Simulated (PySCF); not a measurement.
[Th(MeCOO)2]2+: from a saddle point downhill

PySCF 2.14.0, RKS B3LYP, Th Stuttgart RSC 1997 with ECP60, O def2-SVP, C def2-SVP, H def2-SVP; non-relativistic Hamiltonian with scalar-relativistic core potentials where named; density fitting; no spin-orbit coupling. Relaxed within the symmetry of its start, the geometry (C2) is

```xyz
15

Th    0.0037    0.0000    0.0000
O     0.7632    0.7567    1.9917
O    -0.7780   -0.7847    1.9815
C    -0.0117   -0.0188    2.7044
C    -0.0096   -0.0176    4.1698
H    -0.7299   -0.7390    4.5742
H     1.0163   -0.2352    4.5229
H    -0.2282    1.0078    4.5237
O     0.7632   -0.7567   -1.9917
O    -0.7780    0.7847   -1.9815
C    -0.0117    0.0188   -2.7044
C    -0.0096    0.0176   -4.1698
H    -0.7299    0.7390   -4.5742
H     1.0163    0.2352   -4.5229
H    -0.2282   -1.0078   -4.5237
```

and its lowest harmonic modes are -52, -51, -38, -38, 80, 115 cm⁻¹ (negative: unstable). It was moved along the lowest mode and relaxed again, within the group C2 that the move left.

Question: Where does it end, and how much lower?

Answer: In C2, 0.002 eV lower, after 3 steps:
```xyz
15

Th    0.0026    0.0000    0.0000
O     0.7644    0.7611    1.9881
O    -0.7714   -0.7851    1.9855
C    -0.0085   -0.0127    2.7043
C     0.0004   -0.0128    4.1692
H    -0.8418   -0.5882    4.5747
H     0.9571   -0.4664    4.5002
H     0.0162    1.0264    4.5412
O     0.7644   -0.7611   -1.9881
O    -0.7714    0.7851   -1.9855
C    -0.0085    0.0127   -2.7043
C     0.0004    0.0128   -4.1692
H    -0.8418    0.5882   -4.5747
H     0.9571    0.4664   -4.5002
H     0.0162   -1.0264   -4.5412
```

Question: How do the contacts change?

Answer: 
```
       contact  saddle (Å)  end (Å)
Th1–O2 (MeCOO)       2.262    2.261
Th1–O9 (MeCOO)       2.262    2.261
```


No frequency check is given for the end, and other unstable modes may remain.

State: singlet.

Cost: 3 timed runs behind this (inputs of 15 atoms) took 87 s to 13 min of wall time each, on 4 threads of Arm Neoverse V1. The hosts were shared, so the times are rough.
